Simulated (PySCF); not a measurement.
# Quadrupolar nuclei of [WS4]2- in NMR

[WS4]2- (charge -2 and singlet state).
Cartesian coordinates in Å at the PBE0-D3(BJ)/def2-SVP level; atoms count from 1:
```xyz
5
WS4 angstrom
W     -0.0026    0.0003    0.0023
S      0.0013   -0.0228    2.2204
S      2.0860    0.0102   -0.7349
S     -1.0466    1.8174   -0.7245
S     -1.0381   -1.8050   -0.7634
```

Computed at PBE0/pcSseg-1 (def2-TZVP on W) (PySCF, non-relativistic but for the core potentials past Kr):

```csv
atom,environment,nucleus,spin I,Q (b),CQ = χzz (MHz),η
S2,sulfur bonded to W,33S,3/2,-0.0678,-3.562,0.008
```

Problem. Recover the principal values of the field gradient from CQ = 234.96 MHz × Q × Vzz, η = (Vxx − Vyy)/Vzz and a zero trace.

Solution. Vxx = −Vzz(1 − η)/2 and Vyy = −Vzz(1 + η)/2, in au:

```json
{"atom": "S2", "Vxx (au)": "-0.111", "Vyy (au)": "-0.113", "Vzz (au)": "0.224", "Vzz (10²¹ V/m²)": "2.17"}
```

Problem. PQ = |CQ|√(1 + η²/3), νQ = 3|CQ|/[2I(2I − 1)], ν0 = |g|·7.62259 MHz/T·B with g(33S) = 0.42921: values at 16.45 T?

Solution. 
```
atom  PQ (MHz)  νQ (MHz)  ν0 (MHz)  νQ/ν0
  S2     3.562     1.781     53.82  0.033
```

For S2: PQ = 3.562 × 1.0000, νQ = 3.562 × 0.5000, ν0 = 3.2717 MHz/T × 16.45 T.

Problem. For half-integer spins with νQ below a tenth of ν0, find the second-order shift of the centre of gravity of the central transition at 16.45, 18.8 and 23.5 T.

Solution. From −(3/40)(PQ/ν0)²[I(I + 1) − 3/4]/[I(2I − 1)]², which goes as 1/B² (ppm):

```tsv
site	16.45 T	18.8 T	23.5 T
33S at S2	-110	-83.8	-53.7
```

Problem. Take a correlation time of 8 ps, isotropic tumbling and extreme narrowing. What quadrupolar relaxation rates and linewidths follow?

Solution. 1/T1 = 1/T2 = (3π²/10)(2I + 3)/[I²(2I − 1)] × PQ² × τc; the width is 1/(πT2).

```
     site  spin factor (2I + 3)/[I²(2I − 1)]  1/T1 (s⁻¹)  T1 (ms)  linewidth (Hz)
33S at S2                              1.333         401      2.5             128
```

Whether so highly charged an anion holds all its electrons in the gas phase wasn't checked; a finite basis holds them in any case. The ion is multiply charged and computed without counter-ions or solvent. Atoms past krypton carry effective core potentials; spin–orbit coupling is left out. The pcSseg-1 basis has no diffuse functions, a weakness for an anion. The HOMO energy is positive at this level (+2.22 eV), so the outermost electrons may be held by the finite basis alone. The small basis limits the accuracy of the gradients.

Cost: the PBE0/pcSseg-1 W:def2-TZVP NMR shielding run behind this (5 atoms in its input) took 10 s of wall time on one thread (processor not recorded).
